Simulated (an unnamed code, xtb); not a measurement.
Bond length: GFN2-xTB against PBE0 for 11 species with Si–H bonds (Å; each level at its own relaxed geometries; xtb for GFN2-xTB; the unnamed code for the rest; where no basis is named, def2-TZVP; DFT functionals carry a dispersion term only where D3 is named).

```csv
species,quantity,GFN2-xTB
"CH2(SiH3)2, singlet",mean Si–H bond,1.465
"C2H10OSi2 (SMILES OCC([SiH3])[SiH3]), singlet",mean Si–H bond,1.465
"C2H8F2Si2 (SMILES FC[SiH]([SiH3])CF), singlet",mean Si–H bond,1.467
"CH6Cl2Si2 (SMILES [SiH3]C[SiH](Cl)Cl), singlet",mean Si–H bond,1.462
"H4O2Si3, bonds 4 H–Si, 4 O–Si, 1 Si–Si (C2v), singlet",mean Si–H bond,1.464
"CH7NSi (SMILES C[SiH2]N), singlet",mean Si–H bond,1.470
"CH8OSi2 (SMILES OC[SiH2][SiH3]), singlet",mean Si–H bond,1.468
"CH6OSi2 (SMILES O=C([SiH3])[SiH3]), singlet",mean Si–H bond,1.461
"CH5NSi2 (SMILES [SiH3]C1=N[SiH2]1), singlet",mean Si–H bond,1.456
"Cl2H4OSi2 (SMILES [SiH3]O[SiH](Cl)Cl), singlet",mean Si–H bond,1.456
"C2H8OSi (SMILES CC[SiH2]O), singlet",mean Si–H bond,1.466
```

Problem. In which direction, and by how much, should these GFN2-xTB values differ from PBE0?

Solution. Over these rows GFN2-xTB lies above PBE0 in 0 and below it in 11. Mean signed difference -0.023 Å (median -0.022), mean absolute 0.023 Å. Range: -0.027 (C2H8OSi (SMILES CC[SiH2]O), singlet) to -0.021 (C2H8F2Si2 (SMILES FC[SiH]([SiH3])CF), singlet); nearest: C2H8F2Si2 (SMILES FC[SiH]([SiH3])CF), singlet; H4O2Si3, bonds 4 H–Si, 4 O–Si, 1 Si–Si (C2v), singlet; CH8OSi2 (SMILES OC[SiH2][SiH3]), singlet.

```json
[
 {"species": "C2H8OSi (SMILES CC[SiH2]O), singlet", "quantity": "mean Si–H bond", "GFN2-xTB": "1.466", "PBE": "1.503", "PBE0": "1.493", "GFN2-xTB − PBE0": "-0.027"},
 {"species": "CH6OSi2 (SMILES O=C([SiH3])[SiH3]), singlet", "quantity": "mean Si–H bond", "GFN2-xTB": "1.461", "PBE": "1.496", "PBE0": "1.486", "GFN2-xTB − PBE0": "-0.025"},
 {"species": "CH5NSi2 (SMILES [SiH3]C1=N[SiH2]1), singlet", "quantity": "mean Si–H bond", "GFN2-xTB": "1.456", "PBE": "1.490", "PBE0": "1.481", "GFN2-xTB − PBE0": "-0.024"},
 {"species": "C2H10OSi2 (SMILES OCC([SiH3])[SiH3]), singlet", "quantity": "mean Si–H bond", "GFN2-xTB": "1.465", "PBE": "1.497", "PBE0": "1.488", "GFN2-xTB − PBE0": "-0.023"},
 {"species": "CH7NSi (SMILES C[SiH2]N), singlet", "quantity": "mean Si–H bond", "GFN2-xTB": "1.470", "PBE": "1.502", "PBE0": "1.493", "GFN2-xTB − PBE0": "-0.023"},
 {"species": "CH2(SiH3)2, singlet", "quantity": "mean Si–H bond", "GFN2-xTB": "1.465", "PBE": "1.497", "PBE0": "1.488", "GFN2-xTB − PBE0": "-0.022"},
 {"species": "CH6Cl2Si2 (SMILES [SiH3]C[SiH](Cl)Cl), singlet", "quantity": "mean Si–H bond", "GFN2-xTB": "1.462", "PBE": "1.493", "PBE0": "1.483", "GFN2-xTB − PBE0": "-0.022"},
 {"species": "Cl2H4OSi2 (SMILES [SiH3]O[SiH](Cl)Cl), singlet", "quantity": "mean Si–H bond", "GFN2-xTB": "1.456", "PBE": "1.488", "PBE0": "1.479", "GFN2-xTB − PBE0": "-0.022"},
 {"species": "C2H8F2Si2 (SMILES FC[SiH]([SiH3])CF), singlet", "quantity": "mean Si–H bond", "GFN2-xTB": "1.467", "PBE": "1.498", "PBE0": "1.488", "GFN2-xTB − PBE0": "-0.021"},
 {"species": "H4O2Si3, bonds 4 H–Si, 4 O–Si, 1 Si–Si (C2v), singlet", "quantity": "mean Si–H bond", "GFN2-xTB": "1.464", "PBE": "1.496", "PBE0": "1.486", "GFN2-xTB − PBE0": "-0.021"},
 {"species": "CH8OSi2 (SMILES OC[SiH2][SiH3]), singlet", "quantity": "mean Si–H bond", "GFN2-xTB": "1.468", "PBE": "1.499", "PBE0": "1.490", "GFN2-xTB − PBE0": "-0.021"}
]
```

PBE0 is itself an approximate functional, so these are differences between two approximations. How the rows were picked: each rests on the lowest structure that PBE0 found for a species, here main-group singlets alone whose bonds of this kind lie within 0.06 Å of each other, and only if it has the bonds drawn (isomer and cluster sets apart). 220 such values of this class stand on points that pass the checks (modes over 15 cm⁻¹, clear bonding, no singlet with degenerate open orbitals and, where defined, T1 under 0.022 for singlets or 0.03 for open shells and <S²> within 0.1 of the pure value); species with a large T1 in CCSD(T) are not taken. For 118 of them GFN2-xTB reaches like points (same bonds, angles within 12°, torsions within 30°, angle sums at three-coordinate atoms within 8°) that pass too; the other 102 are left out, so the spread may be understated. These 11, one a species, are a random draw from those not tabulated elsewhere. Differences are taken before rounding.
